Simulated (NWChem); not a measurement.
```
                SMILES           formula  geometry optimised at
-  -------------------  ----------------  ---------------------
A  [In]([I])([Cl])[Cl]            InICl2          PBE0/def2-SVP
B        C[O][Cd][CH3]           C2H6CdO          PBE0/def2-SVP
C        [NH2][Sn][Cl]  SnNH2Cl, singlet    PBE-D3(BJ)/def2-SVP
D          C#CB(C#C)Cl           C4H2BCl    PBE-D3(BJ)/def2-SVP
```

### Question
Rank by dipole moment, lowest first, as NWChem gives it at MN15/def2-SVP; def2 core potentials past Kr. Flexible species stand in one conformer each, which need not be the lowest.

### Answer
A (1.38 D), D (1.71 D), B (1.99 D), C (3.35 D)
